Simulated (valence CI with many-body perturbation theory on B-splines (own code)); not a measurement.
## E1 transitions of Cn L

Level of theory: configuration interaction combined with many-body perturbation theory (CI+MBPT): three valence electrons over a frozen Dirac-Fock core [Kr] 4d10 4f14, a basis of 11 s, 11 p, 9 d, 7 f, 5 g, 2 h, 1 i functions for each j, with the one-electron correlation potential Σ1 (screened to all orders), the two-electron term Σ2, the three-electron term Σ3, Breit, model QED; selected single and double excitations, second order for the rest (own B-spline code, finite nucleus).

The last digits are not significant, and no measured levels were compared; by estimate large intervals hold to a few tenths of a per cent, small ones and those within an open d or f shell to about a per cent. The list stops below the first excitations out of the core. The start configuration was taken from a lighter ion of the sequence.

Lines 1 to 5 of 5 in falling wavelength, among levels below 388.29 eV, chosen from the strongest by gf and those to the six lowest levels. Wavelengths and rates use the calculated energies. Electric multipoles are in the length gauge, E1 and E2 with the static RPA response of the core. Weak lines are less certain than strong ones. Lines between different terms over intervals too small for the method are left out, as are lines whose strength nearly cancels.

Levels are named by their leading jj configuration (3d3/2^4 stands for four electrons in 3d with j = 3/2), which in mixed levels can hold well under half, so a name can repeat and another be missing.

```
λ vac (Å)                   Upper               Lower   A (s⁻¹)  S (a.u.) with core polarisation  S without
    123.2  (5s 5p1/2 5p3/2) J=3/2  (5s^2 5p3/2) J=3/2  5.20e+09                         1.92e-02   2.23e-02
    114.3  (5s 5p1/2 5p3/2) J=5/2  (5s^2 5p3/2) J=3/2  3.00e+10                         1.33e-01   1.54e-01
    109.6      (5s 5p1/2^2) J=1/2  (5s^2 5p1/2) J=1/2  6.85e+10                         8.89e-02   1.03e-01
    76.74      (5s^2 5p3/2) J=3/2  (5s 5p1/2^2) J=1/2  2.74e+08                         2.45e-04   2.80e-04
    33.03  (5s 5p1/2 5p3/2) J=3/2  (5s^2 5p1/2) J=1/2  6.04e+10                         4.30e-03   4.90e-03
```

The run behind this took 83 s of wall time on one thread of Arm Neoverse V1. The host was shared with other jobs.
